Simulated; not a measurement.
Computed with an electronic-structure code on PBE0-D4/def2-TZVP structures; ΔE is electronic, products minus reactants. CCSD(T)/CBS adds triple-zeta CCSD(T) − MP2 to the extrapolated MP2 energy (def2 sets, frozen cores). Functionals use def2-TZVPP. def2 core potentials past Kr. For Ge, Sb outer-core shells are correlated without core-valence functions, which leaves a few kJ/mol of doubt a bond. Scalar relativity is left out up to krypton. One conformer a species, not always the lowest.

Consider the substitution at a C–Sb bond: `[CH3][Sb]([CH3])[CH3]` + `[NH2][Ge]([F])([F])[F]` → `C[NH][Ge]([F])([F])[F]` + `[CH3][SbH][CH3]`.

Question: Is it downhill or uphill in electronic energy at CCSD(T)/CBS, and by how much? (An estimate is asked.)

Answer: the program gave: Uphill: ΔE = +69.1 kJ/mol.

Question: What do these levels give: BHLYP-D4, CAM-B3LYP-D4, B2PLYP, RPA@PBE/def2-TZVPP, HF/def2-SVP, CCSD(T)/def2-TZVPP? (Estimate.)

Answer: The calculation gave: BHLYP-D4 58.3, CAM-B3LYP-D4 56.8, B2PLYP 62.3, RPA@PBE/def2-TZVPP 58.7, HF/def2-SVP 33.3, CCSD(T)/def2-TZVPP 64.3 kJ/mol.

Largest T1 diagnostic among the species: 0.012.

At CCSD(T), def2-SVP lies −29.4 kJ/mol from the extrapolated value and def2-TZVPP −4.8 kJ/mol. Leaving LDA and LC-ωPBE aside and taking each functional with its dispersion term where it has one, the values, not all of them listed here, spread over 7.4 kJ/mol, from CAM-B3LYP-D4 to r2SCAN-D4. LDA lies −4.5 kJ/mol from PBE without D4. In def2-TZVPP, CCSD(T) changes the Hartree–Fock value by +13.5 kJ/mol (the triples alone add +2.2 kJ/mol) and MP2 changes it by +21.8 kJ/mol.

Wall-clock times of runs on species here (7 to 13 atoms): LC-wPBE/def2-TZVPP single point (3 runs), 2 to 3.3 s each on 4 threads; CAM-B3LYP-D4/def2-TZVPP single point (4 runs), 2.5 to 4.9 s each on 2 to 4 threads; CCSD(T)/def2-SVP single point (4 runs), 5 to 20 s each on 2 to 4 threads; CCSD(T)/def2-TZVPP single point (4 runs), 44 s to 8.7 min each on 2 to 4 threads. They ran on various Arm Neoverse and Intel Xeon processors (where recorded). Some hosts were shared with other jobs. The program was a development build.
